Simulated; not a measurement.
All-electron atom: Es+ in [Rn] 5f11 7s1. All-electron calculation, scalar-relativistic Kohn-Sham, BLYP, spin-unpolarised, spherical densities, point nucleus. Program: a radial shooting solver on a logarithmic mesh with Libxc functionals.

Unscreened Slater integrals over Kohn-Sham orbitals (hartree). Empty in this configuration: 6d.

F0(7s,7s): 0.25569
F0(7s,5f): 0.32368
G3(7s,5f): 0.018494
F0(7s,6p): 0.31363
G1(7s,6p): 0.033561
F0(7s,6s): 0.32134
G0(7s,6s): 0.011791
F0(7s,6d): 0.27135
G2(7s,6d): 0.11779
F0(5f,5f): 0.79659
F2(5f,5f): 0.38800
F4(5f,5f): 0.25139
F6(5f,5f): 0.18395
F0(5f,6p): 0.62529
F2(5f,6p): 0.27048
G2(5f,6p): 0.17847
G4(5f,6p): 0.13035
F0(5f,6s): 0.73669
G3(5f,6s): 0.22817
F0(5f,6d): 0.38432
F2(5f,6d): 0.10480
F4(5f,6d): 0.052257
G1(5f,6d): 0.059385
G3(5f,6d): 0.042374
G5(5f,6d): 0.031292
F0(6p,6p): 0.55226
F2(6p,6p): 0.30013
F0(6p,6s): 0.61172
G1(6p,6s): 0.36854
F0(6p,6d): 0.36902
F2(6p,6d): 0.15366
G1(6p,6d): 0.15621
G3(6p,6d): 0.096201
F0(6s,6s): 0.70510
F0(6s,6d): 0.38264
G2(6s,6d): 0.065099
F0(6d,6d): 0.29749
F2(6d,6d): 0.14994
F4(6d,6d): 0.096824

Derived for the open shells (J is the average intra-shell exchange parameter used in DFT+U). 5f: F4/F2 = 0.648, F6/F2 = 0.474, J = (286 F2 + 195 F4 + 250 F6)/6435 = 0.03201 hartree.

The run behind this took 0.21 s (wall time) on one thread (processor not recorded).
